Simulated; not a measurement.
Consider the formal exchange of groups at the Si–C bond: `CO[SiH](C)S` + `CCC(=O)O` → `CO[SiH2]S` + `CCC(=O)OC`.

Computed with an electronic-structure code on PBE0-D4/def2-TZVP structures; ΔE is electronic, products minus reactants. CCSD(T)/CBS adds triple-zeta CCSD(T) − MP2 to the extrapolated MP2 energy (def2 sets, frozen cores). This one scheme is used for every species. DFT in def2-TZVPP. B3LYP here is the variant with VWN-RPA as its local correlation; programs differ in this. One conformer a species, not always the lowest.

```
             level  ΔE (kJ/mol)  difference from CCSD(T)/CBS
            PBE-D4        102.4                          1.0
         r2SCAN-D4        103.2                          1.8
           PBE0-D4        103.9                          2.5
          B3LYP-D4         97.3                         -4.1
           ωB97X-V         96.7                         -4.7
           ωB97M-V        102.8                          1.4
            B2PLYP         96.6                         -4.8
               PBE         99.9                         -1.5
            r2SCAN        102.6                          1.2
              PBE0        101.6                          0.2
             B3LYP         93.1                         -8.3
     HF/def2-TZVPP         85.6                        -15.8
    MP2/def2-TZVPP        104.9                          3.5
SCS-MP2/def2-TZVPP         96.6                         -4.8
   CCSD/def2-TZVPP         97.5                         -3.9
CCSD(T)/def2-TZVPP         98.2                         -3.2
     HF/def2-QZVPP         85.0                        -16.4
    MP2/def2-QZVPP        106.6                          5.2
SCS-MP2/def2-QZVPP         98.5                         -2.9
      HF/CBS(def2)         84.9                        -16.5
     MP2/CBS(def2)        108.2                          6.8
    CCSD/CBS(def2)        100.7                         -0.7
       CCSD(T)/CBS        101.4                            0
```

Largest T1 diagnostic among the species: 0.014.

The D4 term adds +4.2 kJ/mol with B3LYP and +2.3 kJ/mol with PBE0; it sums over pairs of atoms, weighted by their polarisabilities, and B3LYP, whose exchange is more repulsive, gets the larger term. In def2-TZVPP, CCSD(T) changes the Hartree–Fock value by +12.6 kJ/mol (the triples alone add +0.7 kJ/mol) and MP2 changes it by +19.4 kJ/mol.

CCSD(T)/CBS has its own doubt, a few kJ/mol and more with outer-core shells, so smaller differences from it don't rank the levels.

Wall-clock times of runs on species here (10 to 14 atoms): PBE-D4/def2-TZVPP single point (4 runs), 2 to 9 s each on 2 to 4 threads, plus one NVIDIA H100 GPU for one of the runs; wB97X-V/def2-TZVPP single point (4 runs), 6 to 17 s each on 2 to 4 threads, plus one NVIDIA H100 GPU for one of the runs; CCSD(T)/def2-TZVPP single point (4 runs), 2 s to 2.1 min each on 2 to 4 threads, plus one NVIDIA H100 GPU for 3 of the runs; PBE0-D4/def2-TZVP vibrational analysis (3 runs), 42 s to 2.1 min each on 2 to 4 threads, plus one NVIDIA H100 GPU for 2 of the runs. They ran on AMD EPYC 7R13 or Arm Neoverse V1 (where recorded). Some hosts and some GPUs were shared, and the program was a development build.
